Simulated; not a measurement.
Results of a calculation; reference values are marked as such.
Sg3+, configuration [Rn] 5f14 6d2 6f1 (not the ground configuration). Level of theory: Dirac Kohn-Sham, SOGGA, spin-unpolarised, spherical densities, finite nucleus; open shells fill j = l - 1/2 first; Fermi nuclear charge, rms radius 5.97 fm (estimated from 0.836 A^(1/3) + 0.57 fm) (a radial shooting solver on a logarithmic mesh with Libxc functionals).

Normalised radial functions P(r) = r R(r) (large component), r in bohr:

| r | 6s1/2 | 5f5/2 |
|---|---|---|
| 0.002402 | 0.1629 | 0.0000 |
| 0.003944 | 0.1700 | 0.0000 |
| 0.006425 | 0.1353 | 0.0001 |
| 0.01047 | 0.0314 | 0.0005 |
| 0.01705 | -0.1351 | 0.0028 |
| 0.02778 | -0.2462 | 0.0136 |
| 0.04525 | -0.0743 | 0.0583 |
| 0.07372 | 0.3036 | 0.2007 |
| 0.1201 | 0.1051 | 0.4876 |
| 0.1956 | -0.4695 | 0.6509 |
| 0.3187 | 0.2980 | 0.0694 |
| 0.5192 | 0.3856 | -0.9619 |
| 0.8458 | -1.0382 | -1.1101 |
| 1.378 | -0.8251 | -0.5251 |
| 2.245 | -0.1370 | -0.1124 |
| 3.656 | -0.0037 | -0.0079 |
| 5.957 | 0.0000 | -0.0001 |
| 9.704 | 0.0000 | 0.0000 |

6s1/2: eigenvalue -122.62 eV, 5 radial nodes at r = 0.0116, 0.0498, 0.129, 0.281, 0.591 bohr, <r> = 1.08 bohr, 90 % of the charge inside 1.53 bohr. 5f5/2: eigenvalue -64.073 eV, 1 radial node at r = 0.329 bohr, <r> = 0.849 bohr, 90 % of the charge inside 1.31 bohr.

The calculation behind this took 0.3 s on one thread (processor not recorded).
